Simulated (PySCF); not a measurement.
A side-by-side comparison of computed properties.

First species: SnEt(vinyl)3, C₈H₁₄Sn.
SMILES: `C=[CH][Sn]([CH]=C)([CH]=C)[CH2]C`

Second species: C7H9FO.
InChI=1S/C7H9FO/c1-2-7(6(8)9)4-3-5-7/h2H,1,3-5H2

Levels: CAM-B3LYP/def2-SVPD for HOMO energy, LUMO energy, HOMO–LUMO gap and static isotropic polarisability; TDDFT CAM-B3LYP/def2-SVPD for lowest singlet excitation; TDA CAM-B3LYP/def2-SVPD for lowest triplet excitation (Tamm–Dancoff). Geometries: PBE0-D3(BJ)/def2-SVP. Each structure is a single optimised conformer of the isolated species (atoms past krypton carry core potentials, spin–orbit coupling is left out). Electronic properties by PySCF.

The conformers computed, where there is a choice (atom-mapped SMILES and torsion angles):
- `[CH2:1]=[CH:2][C:3]1([C:4](=[O:5])[F:6])[CH2:7][CH2:8][CH2:9]1`: C1–C2–C3–C4 107°, C2–C3–C4–O5 118°

Values for the first species:

| Property | Result |
| --- | --- |
| HOMO energy | -8.45 eV |
| LUMO energy | 0.69 eV |
| HOMO–LUMO gap | 9.14 eV |
| Lowest singlet excitation | 5.95 eV |
| Lowest triplet excitation (Tamm–Dancoff) | 4.24 eV |
| Static isotropic polarisability | 136.3 au |

(1) Estimate the same properties for the second species, and the change in each.

## Answers

(1) 
```csv
property,first,second,second less first
HOMO energy,-8.45 eV,-9.21 eV,-0.76 eV
LUMO energy,0.69 eV,0.30 eV,-0.39 eV
HOMO–LUMO gap,9.14 eV,9.51 eV,+0.37 eV
lowest singlet excitation,5.95 eV,5.81 eV,-0.14 eV
lowest triplet excitation (Tamm–Dancoff),4.24 eV,4.27 eV,+0.03 eV
static isotropic polarisability,136.3 au,82.3 au,-54.0 au
```

On the first: The principal polarisabilities are 115.2, 140.7 and 153.1 au; their mean is the isotropic value. The polarisability is 20.20 Å³ as a volume (1 au = 0.148185 Å³). Atoms past krypton carry effective core potentials; spin–orbit coupling is left out.

On the second: S1 lies 3.70 eV below the HOMO–LUMO gap; its leading configuration is HOMO−1→LUMO, weight 0.40, beside HOMO→LUMO, weight 0.31. The principal polarisabilities are 72.6, 77.5 and 96.7 au; their mean is the isotropic value.

Cost: of two timed runs behind this (TDDFT CAM-B3LYP/def2-SVPD; inputs of 18 to 23 atoms), the shorter took 3 min of wall time and the longer 5.5 min, on one thread of Arm Neoverse V1 or Arm Neoverse V2. The hosts were shared with other jobs.
